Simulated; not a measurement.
A set of 12 reactions (ligand exchange), with CCSD(T)/CBS values in kJ/mol:

| reaction | ΔE |
| --- | --- |
| `F[SiH2][SiH](F)F` + `[NH2][AlH2]` → `F[SiH2][NH][AlH2]` + `F[SiH2]F` | -106.0 |
| `OCBCl` + `C[SeH]` → `C[Se]BCl` + CH₃OH | -76.7 |
| `BN[SiH2]O` + `S[SiH](Cl)Cl` → `O[SiH2]S[SiH](Cl)Cl` + `BN` | -21.9 |
| `CN[SiH2]O` + CH₃SH → `CS[SiH2]O` + CH₃NH₂ | -2.5 |
| `[SiH3][NH][SnH3]` + `[OH][AlH][CH2]F` → `F[CH2][AlH][O][SiH3]` + `[NH2][SnH3]` | -47.4 |
| `CC(Cl)BS` + `N[SiH3]` → `[SiH3]NBS` + `CCCl` | -113.9 |
| `N=C([SiH3])O[SiH3]` + `[CH3][Al]([OH])[SiH3]` → `[CH3][Al]([SiH3])[O][SiH3]` + `N=C(O)[SiH3]` | -25.3 |
| `B[AsH]CO` + `CBS` → `BSBC` + `OC[AsH2]` | -44.8 |
| `N[SiH2][O][GeH2][NH2]` + CH₃OH → `CO[SiH2]N` + `[NH2][GeH2][OH]` | 23.5 |
| `[NH2][GeH2][SiH2]F` + H₂Se → `F[SiH2][SeH]` + `[NH2][GeH3]` | -65.0 |
| `O[C](F)(F)[AlH2]` + `CCO` → `CC[O][AlH2]` + `OC(F)F` | -169.5 |
| `F[SiH2]N([SiH3])[SiH3]` + `CBO` → `CBO[SiH2]F` + `[SiH3]N[SiH3]` | -23.7 |

Gas-phase electronic energies from the program, PBE0-D4/def2-TZVP geometries. CCSD(T)/CBS adds triple-zeta CCSD(T) − MP2 to the extrapolated MP2 energy (def2 sets, frozen cores). This one scheme is used for every species. DFT in def2-TZVPP. B3LYP here is the variant with VWN-RPA as its local correlation; programs differ in this. def2 core potentials past Kr. For As, Ge, Se, Sn outer-core shells are correlated without core-valence functions, which leaves a few kJ/mol of doubt a bond. Scalar relativity is left out up to krypton. One conformer a species, not always the lowest.

Q: Give the mean, mean absolute and largest difference (level minus CCSD(T)/CBS, kJ/mol) for: PBE-D4, r2SCAN-D4, PBE0-D4, B3LYP-D4, ωB97M-V, r2SCAN, B3LYP, MP2/def2-TZVPP, SCS-MP2/def2-TZVPP, CCSD(T)/def2-TZVPP, SCS-MP2/def2-QZVPP, HF/CBS(def2), MP2/CBS(def2), CCSD/CBS(def2). (Estimate.)

A: the program gave:
| level | mean | mean absolute | largest |
| --- | --- | --- | --- |
| PBE-D4 | 3.4 | 7.5 | 25.2 |
| r2SCAN-D4 | -0.5 | 2.7 | 8.2 |
| PBE0-D4 | 1.5 | 4.4 | 16.1 |
| B3LYP-D4 | 0.5 | 3.2 | 8.9 |
| ωB97M-V | 0.7 | 2.0 | 9.9 |
| r2SCAN | -0.7 | 2.8 | 8.3 |
| B3LYP | -0.6 | 6.2 | -11.2 |
| MP2/def2-TZVPP | -2.4 | 3.2 | -11.1 |
| SCS-MP2/def2-TZVPP | -2.3 | 4.0 | -10.1 |
| CCSD(T)/def2-TZVPP | 0.3 | 2.0 | -4.7 |
| SCS-MP2/def2-QZVPP | -2.7 | 3.6 | -8.9 |
| HF/CBS(def2) | -5.8 | 12.9 | -22.8 |
| MP2/CBS(def2) | -2.8 | 3.5 | -8.7 |
| CCSD/CBS(def2) | -0.3 | 1.9 | 3.9 |

The largest T1 diagnostic in the set is 0.014, for `N=C(O)[SiH3]` (customary mark 0.02).

CCSD(T)/CBS is a level of theory with its own doubt, and the functionals carry their triple-zeta basis error, so these figures describe this set and don't rank the functionals.

Wall-clock times of runs on species here (3 to 14 atoms): PBE-D4/def2-TZVPP single point (47 runs), 0.4 to 4.5 s each on 2 to 4 threads, plus one NVIDIA H100 GPU for 2 of the runs; B3LYP-D4/def2-TZVPP single point (47 runs), 0.5 to 8 s each on 2 to 4 threads, plus one NVIDIA H100 GPU for 2 of the runs; B97M-V/def2-TZVPP single point (39 runs), 0.9 to 15 s each on 2 to 4 threads; MP2/def2-QZVPP single point (38 runs), 4.7 to 36 s each on 2 to 4 threads, plus one NVIDIA H100 GPU for 2 of the runs; PBE0-D4/def2-TZVP relaxation (47 runs), 2.6 s to 3.7 min each on 2 to 4 threads, plus one NVIDIA H100 GPU for 3 of the runs; PBE0-D4/def2-TZVP vibrational analysis (39 runs), 4.1 s to 3.6 min each on 2 to 4 threads. They ran on various AMD EPYC, Arm Neoverse and Intel Xeon processors (where recorded). Some hosts and some GPUs were shared, and the program was a development build.
